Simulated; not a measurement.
Dispersion coefficients C6 (hartree bohr^6) between ground-configuration atoms and ions, from the Casimir-Polder integral (3/pi) of alpha_A(iw) alpha_B(iw). Calculated with a radial shooting solver on a logarithmic mesh with Libxc functionals: non-relativistic Kohn-Sham, LDA (Slater exchange, VWN5 correlation), spin-polarised, spherical densities, point nucleus; open shells are filled with parallel spins first. Response by self-consistent Sternheimer equations with the Hartree and adiabatic LDA kernel. For heavy and open-shell atoms this level of theory can miss by tens of per cent.

C6       Zn   Sb3+   Mn2+    Co+     S+      H     V+    Ag+
Zn    278.6
Sb3+  115.7  54.81
Mn2+  48.43  25.00  12.07
Co+   95.16  44.60  20.29  36.38
S+    115.0  54.02  24.30  43.90  54.19
H     51.70  22.26  9.443  18.19  22.40  9.823
V+    133.8  59.26  26.09  48.60  58.49  25.12  66.58
Ag+   113.6  56.70  26.76  46.07  55.71  22.12  59.99  59.99

Static polarisabilities (bohr^3): Zn ([Ar] 3d10 4s2) 38.51, Sb3+ ([Kr] 4d10 5s2) 11.56, Mn2+ ([Ar] 3d5) 4.076, Co+ ([Ar] 3d8) 10.21, S+ ([Ne] 3s2 3p3) 11.01, H (1s1) 6.062, V+ ([Ar] 3d4) 17.54, Ag+ ([Kr] 4d10) 10.12. The combination rule 2 Ca Cb / ((alpha_b/alpha_a) Ca + (alpha_a/alpha_b) Cb) gives 18.74 for H-Co+, against 18.19 from the integral.

Timing: 8 timed runs behind this needed 0.09 to 1.3 s of wall time each (median 0.73 s), on one thread (processor not recorded).
